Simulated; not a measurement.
Ideal-gas functions of C₂H₄BClO, SMILES `ClBC1CO1` at 500 K and 1 bar, from a frequency run at PBE0-D4/def2-TZVP.

Molar mass 90.32 g/mol, point group C1 (symmetry number 1), electronic degeneracy 1, moments of inertia 50.069, 205.394, 223.045 u Å². Harmonic wavenumbers (cm⁻¹, unscaled): 114, 170, 259, 534, 746, 814, 867, 896, 940, 987, 1084, 1158, 1169, 1210, 1279, 1399, 1517, 2654, 3100, 3127, 3194.

Use S(trans) = R[1.5 ln M + 2.5 ln T − 1.1517]; rotational temperatures θ = 24.2544 K / I; S(rot) = R[ln(√π/σ · √(T³/θAθBθC)) + 1.5]; for each mode x = 1.438777 ν̃/T, S = R[x/(eˣ − 1) − ln(1 − e⁻ˣ)] and H = RT x/(eˣ − 1); 1 cm⁻¹ = 0.0119627 kJ/mol; R = 8.31446 J/(mol·K).

Task: By hand: the entropy, in J/(mol·K).

Result: Translation 175.8. Rotation: θ = 0.4844, 0.1181, 0.1087 K, giving 115.9. Vibration, mode by mode: 17.62, 14.34, 10.95, 5.52, 3.40, 2.91, 2.58, 2.42, 2.19, 1.97, 1.57, 1.33, 1.30, 1.18, 1.00, 0.76, 0.57, 0.03, 0.01, 0.01, 0.01, in all 71.7. Electronic 0.0. Sum 363.4 J/(mol·K).

Task: By hand: H − E and G − E in kJ/mol, counted from the electronic energy.

Result: Zero-point energy ½ × 27218 × 0.0119627 = 162.8; thermal vibration 19.9; translation, rotation and pV give 4 RT = 16.6. H − E = 199.3 kJ/mol, and G − E = 199.3 − 500 × 363.4/1000 = 17.6 kJ/mol.

Vibration gives 20 % of the entropy, 17.6 J/(mol·K) of it from the mode under 150 cm⁻¹: soft modes count most, and the harmonic formula is weakest for them. The sum counts one conformer and one mirror image; others add a mixing term.

Wall-clock times of runs on this molecule (9 atoms): PBE0-D4/def2-TZVP relaxation, 47 s; PBE0-D4/def2-TZVP vibrational analysis, 3.1 min. They ran on 2 threads of Arm Neoverse V1. The hosts were shared with other jobs. The program was a development build.
